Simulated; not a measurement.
Reaction (ligand exchange at the In–N bond): `[NH2][InH][OH]` + CH₃NH₂ → `C[NH][InH][OH]` + NH₃

Isolated molecules relaxed with PBE0-D4/def2-TZVP; ΔE leaves out vibrations. CCSD(T)/CBS adds triple-zeta CCSD(T) − MP2 to the extrapolated MP2 energy (def2 sets, frozen cores). This one scheme is used for every species. DFT in def2-TZVPP. Elements past krypton have def2 core potentials. For In outer-core shells are correlated without core-valence functions, which leaves a few kJ/mol of doubt a bond. One conformer a species, not always the lowest.

| level | ΔE (kJ/mol) |
| --- | --- |
| PBE-D4 | 0.7 |
| PBE | 3.4 |
| MP2/def2-QZVPP | -0.6 |
| MP2/CBS(def2) | -0.7 |

What does CCSD(T)/CBS give? (Best estimate.)

The program gave: -0.1 kJ/mol. The listed levels differ from it by 0.8, 3.5, -0.5, -0.6 kJ/mol.

Largest T1 diagnostic among the species: 0.016.

In def2-TZVPP, CCSD(T) changes the Hartree–Fock value by −8.7 kJ/mol (the triples alone add −1.6 kJ/mol) and MP2 changes it by −9.3 kJ/mol. The D4 term adds −4.3 kJ/mol with B3LYP and −2.5 kJ/mol with PBE0; it sums over pairs of atoms, weighted by their polarisabilities, and B3LYP, whose exchange is more repulsive, gets the larger term.

B3LYP here is the variant with VWN-RPA as its local correlation; programs differ in this.

CCSD(T)/CBS has its own doubt, a few kJ/mol and more with outer-core shells, so smaller differences from it don't rank the levels.

Wall times of runs on species here (4 to 10 atoms): PBE-D4/def2-TZVPP single point (4 runs), 1.1 to 3.7 s each on 2 to 4 threads; PBE0-D4/def2-TZVP vibrational analysis (3 runs), 7.5 to 55 s each on 2 threads. They ran on AMD EPYC 7R13 or Arm Neoverse N1 (where recorded). Some hosts were shared, and the program was a development build.
